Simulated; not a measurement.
H$_{8}$Al$_{2}$N$_{2}$, singlet, geometry from GFN2-xTB (such geometries of metal compounds can be far from the true shape). Base run: the program with PBE/6-31G*.

The input:
Input:
```yaml
crystal:
  periodic: [false, false, false]
  atoms:
    - {symbol: Al, position_ang: [1.39949262, -0.05426452, -0.08274767]}
    - {symbol: Al, position_ang: [-1.40111395, 0.05296653, -0.04945354]}
    - {symbol: N, position_ang: [0.05337804, 1.37265643, 0.06906683]}
    - {symbol: H, position_ang: [0.07660763, 2.17480882, -0.56043430]}
    - {symbol: H, position_ang: [0.07974619, 1.76790285, 1.01410143]}
    - {symbol: H, position_ang: [2.23319363, -0.07263054, 1.22511740]}
    - {symbol: H, position_ang: [2.02818604, -0.09276494, -1.49292128]}
    - {symbol: N, position_ang: [-0.05133783, -1.37102310, 0.09728935]}
    - {symbol: H, position_ang: [-0.08980404, -2.18537348, -0.51558383]}
    - {symbol: H, position_ang: [-0.05442858, -1.74763430, 1.05026356]}
    - {symbol: H, position_ang: [-2.20249696, 0.09720542, 1.27784972]}
    - {symbol: H, position_ang: [-2.06420809, 0.06392672, -1.44427014]}
basis:
  gaussian:
    orbitals: 6-31G*
hamiltonian:
  xc: pbe
```

The base run was repeated with changes; each row names its change, and settings that it needs were set with it.

| change | ΔE vs base (µEh) |
|---|---|
| base | 0.0 |
| final_grid = 14, 28, 59 | 0.9 |
| lower_state_search = light | 0.0 |
| accuracy = high | 2.0 |
| fitting.mean_field = def2-universal-JKFIT | [?] |
| forces = on | 0.0 |
| point_charge = charge:1.0 position_ang:1.9513, -4.2124, 3.0883 | 3358 |
| lower_state_search = full | 0.0 |
| point_charge = charge:0.5 position_ang:0.5311, -4.6332, 3.0554 | 3911 |
| lower_state_search = off | 0.0 |
| point_charge = charge:-1.0 position_ang:-2.0032, 4.3804, -2.7065 | -7332 |

**Question.** Complete the blanks.

**Answer.** 
- fitting.mean_field = def2-universal-JKFIT, ΔE vs base (µEh): -88.9
